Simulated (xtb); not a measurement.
Input for xtb:
```
$ xtb mol.xyz --gfn 2 --chrg -1 --vomega --json

# file mol.xyz
9

C      0.68137789     1.87285781     0.01645036
C      0.62598176     0.50903898     0.00361301
C     -0.52715454    -0.34290368    -0.00222848
C     -0.54674012    -1.68664814    -0.01494501
H     -0.39015689     2.28234825     0.02242338
H      1.58137865    -0.03936154    -0.00345242
H     -1.49125159     0.17262809     0.00454190
H      0.36643243    -2.26759445    -0.02223715
H     -1.46719257    -2.26209020    -0.01861500
```

### Question
What does this run give for the vertical electron affinity (with the method's empirical shift), vertical ionisation energy (with the method's empirical shift)?

### Answer

```yaml
vertical electron affinity (with the method's empirical shift): -8.15 eV
vertical ionisation energy (with the method's empirical shift): 1.06 eV
```

Both values are for the anion C4H5⁻. Its electron affinity leads to a dianion that isn't bound in the gas phase: the minimal basis holds the extra electron on the molecule, so the negative value is no measurable attachment energy.
